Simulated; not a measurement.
Reactions of C$_{2}$H$_{6}$GeO$_{2}$, SMILES `[GeH3][O]C1CO1`.

Gas-phase electronic energies from the program, PBE0-D4/def2-TZVP geometries. CCSD(T)/CBS adds triple-zeta CCSD(T) − MP2 to the extrapolated MP2 energy (def2 sets, frozen cores). This one scheme is used for every species. Functionals use def2-TZVPP. For Ge outer-core shells are correlated without core-valence functions, which leaves a few kJ/mol of doubt a bond. Scalar relativity is left out up to krypton. Each species was taken in one conformer, which may not be the lowest.

| reaction | MP2/CBS(def2) (kcal/mol) | B2PLYP (kcal/mol) |
| --- | --- | --- |
| `[GeH3][O]C1CO1` + NH₃ → `NC1CO1` + `[OH][GeH3]` | -3.8 | -3.6 |
| `[GeH3][O]C1CO1` + `CC1C=N1` → `[GeH3][CH]1C=N1` + `COC1CO1` | 23.0 | 22.3 |
| `[GeH3][O]C1CO1` + `CC(N)F` → `N[CH](F)[GeH3]` + `COC1CO1` | 28.2 | 26.9 |
| `[GeH3][O]C1CO1` + HCl → `ClC1CO1` + `[OH][GeH3]` | -1.1 | -0.2 |

(1) Give the CCSD(T)/CBS values in the same order. (Best estimate.)

Largest T1 diagnostic: 0.012, for `[GeH3][O]C1CO1`.

## Answers

(1) The calculation gave: -3.2, 21.9, 26.8, 0.2 kcal/mol.

Wall-clock times of runs on species here (2 to 11 atoms): PBE0-D4/def2-TZVPP single point (11 runs), 0.2 to 3.9 s each; PBE0-D4/def2-TZVP vibrational analysis (8 runs), 1.5 s to 3 min each. They ran on 2 to 4 threads of various AMD EPYC, Arm Neoverse and Intel Xeon processors (where recorded). Some hosts were shared with other jobs. The program was a development build.
